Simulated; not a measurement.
This geometry of C2H4BCl (8 atoms, charge 0, multiplicity 1) is a first-order saddle point.

The calculation used RHF/def2-SVP.

```xyz
8
Properties=species:S:1:pos:R:3
B 0.321 1.237 -0.026
C 0.069 -0.099 -0.629
C -0.440 -1.043 0.239
Cl 0.475 -2.122 1.194
H 0.738 2.126 -0.722
H 0.109 1.452 1.145
H 0.222 -0.347 -1.676
H -1.494 -1.204 0.475
```

Which two structures does it join? (They come from a converged band through this point; their orientation in space is the band's.)

No bond is made or broken. The dihedral B1–C2–C3–Cl4 goes from -180 to 0°.

Image 0:

```xyz
8
Properties=species:S:1:pos:R:3
B 0.015 1.367 -0.084
C 0.274 -0.123 -0.437
C -0.196 -1.076 0.363
Cl 0.018 -2.768 0.091
H 0.426 2.250 -0.783
H -0.607 1.640 0.906
H 0.830 -0.421 -1.319
H -0.760 -0.869 1.262
```

Image 10:

```xyz
8
Properties=species:S:1:pos:R:3
B 0.039 1.341 -0.121
C 0.285 -0.163 -0.454
C -0.123 -1.215 0.252
Cl -1.034 -1.160 1.720
H 0.474 2.183 -0.857
H -0.574 1.674 0.850
H 0.846 -0.426 -1.346
H 0.087 -2.234 -0.044
```

How far does it lie above each of them?

295.0 kJ/mol above the first and 284.4 kJ/mol above the second. This is the barrier of this one path; another mechanism may lie lower.

The run took 7.4 min on 1 thread of Intel(R) Xeon(R) Processor @ 2.50GHz (Skylake/Cascade Lake) (shared host), peak memory 0.17 GiB.
